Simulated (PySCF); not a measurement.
## Peak assignment

Atom-mapped SMILES (the numbers label the heavy atoms): `[CH3:1][n:2]1[cH:3][c:4]([Si:5]([CH3:6])([CH3:7])[CH3:8])[n:9][n:10]1`. Hydrogens are named by the atom that carries them.

PySCF 2.14 calculation with NMR shieldings at PBE0/pcSseg-1/GIAO and coordinates at the GFN2-xTB level; single conformer, non-relativistic Hamiltonian, averaged over atoms made equivalent by symmetry, fast rotation or ring inversion, no solvent.

Shifts are taken against calculated references (same method and geometry level): ¹³C (σ = 186.93 ppm), ¹H (σ = 31.72 ppm) against TMS.

(1) Assign these signals to the numbered atoms. ¹³C{¹H} NMR (computed): δ 150.6 (C), 135.5 (CH), 35.6 (CH3), -0.3 (CH3).

(2) Assign these signals to the numbered atoms. ¹H NMR (400 MHz, computed): δ 7.60 (s, 1H), 4.22 (s, 3H), 0.31 (s, 9H).

Results:

(1) 
| δ (ppm) | atoms | environment | reason |
| --- | --- | --- | --- |
| 150.6 | C4 | substituted aromatic carbon next to a ring nitrogen | – |
| 135.5 | C3 | aromatic CH next to a ring nitrogen | – |
| 35.6 | C1 | methyl carbon bonded to N | deshielded by the electronegative neighbour |
| -0.3 | C6/C7/C8 | methyl carbon bonded to Si | an electropositive neighbour leaves it electron-rich and shielded |

(2) 
| δ (ppm) | atoms | environment | reason |
| --- | --- | --- | --- |
| 7.60 | H(C3) | hydrogen on an aromatic CH next to a ring nitrogen | it sits in the deshielding region of the aromatic ring current |
| 4.22 | H(C1) | hydrogen on a methyl carbon bonded to N | its carbon carries N, hence the downfield position |
| 0.31 | H(C6)/H(C7)/H(C8) | hydrogen on a methyl carbon bonded to Si | an electropositive neighbour shields it, as in TMS itself |

Shifts are as computed. Against solution values, carbons near 30 ppm lie about +3 ppm off and those near 130 ppm about +5 ppm. Of 1211 compounds with measured shifts, 218 miss one by over three times the rms of a fit or turn the order of signals round; such compounds aren't used in these exercises. Multiplicities follow the n + 1 count of equivalent neighbours, as no J values were calculated; m marks all less simple cases, F and P coupling included.

Cost: the PBE0/pcSseg-1 NMR shielding run behind this (23 atoms in its input) took 55 s (wall time) on one thread of Arm Neoverse V1, with a peak memory of 1.2 GiB. The host was shared with other jobs.
